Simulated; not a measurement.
Stretching the Ga1–F4 bond in FGaH4O (SMILES O.[F][GaH2]) (multiplicity 1 held, fragments rigid). Energies count from the point at 1.816 Å.
Geometry at that point (charge 0, multiplicity 1):
```xyz
7

Ga     0.355    -0.419    -0.046
H      0.628    -1.193     1.278
H      1.267    -0.187    -1.296
F     -1.414    -0.283    -0.433
O      0.038     1.628     0.612
H     -0.908     1.600     0.386
H      0.442     2.302     0.050
```

Signs of static correlation in cc-pVDZ, with CASSCF(6,4), from runs.

```csv
R (Å),T1 of restricted CCSD,⟨S²⟩ of UHF,largest double amplitude of restricted CCSD,weight of the CASSCF reference in MRCISD,CASSCF natural occupations
1.452,0.010,0.000,0.027,0.905,2.00 2.00 1.99 0.01
1.634,0.011,0.000,0.029,0.904,2.00 2.00 1.99 0.01
1.816,0.012,0.000,0.029,0.903,2.00 2.00 1.98 0.02
1.997,0.014,0.000,0.030,0.902,2.00 2.00 1.98 0.02
2.179,0.016,0.000,0.031,0.902,2.00 2.00 1.97 0.03
2.451,0.019,0.000,0.033,0.901,2.00 2.00 1.96 0.04
2.723,0.025,0.000,0.053,0.901,2.00 2.00 1.95 0.05
3.177,0.038,…,0.108,0.901,2.00 2.00 1.85 0.15
3.631,…,0.950,0.196,0.903,2.00 2.00 1.56 0.44
4.176,0.123,0.993,0.470,0.904,2.00 2.00 1.27 0.73
4.902,0.082,1.003,0.054,0.904,2.00 2.00 1.09 0.91
5.810,0.332,1.005,2.568,0.904,2.00 2.00 1.02 0.98
```

Q: Some entries are withheld; supply them.

A: 
- 3.177, ⟨S²⟩ of UHF: 0.781
- 3.631, T1 of restricted CCSD: 0.064

Doubts at one or more of the structures used: active orbitals that take no part (SC-NEVPT2 on CASSCF(6,4)/cc-pVDZ); a restricted determinant that unrestricted orbitals would lower (R-CCSD(T)/cc-pVDZ); T1 above 0.05 (R-CCSD(T)/cc-pVDZ, U-CCSD(T)/cc-pVDZ); other coupled-cluster roots lie near (R-CCSD(T)/cc-pVDZ); a spin-contaminated determinant (U-CCSD(T)/cc-pVDZ); the program's own flag: other amplitudes (U-CCSD(T)/cc-pVDZ).
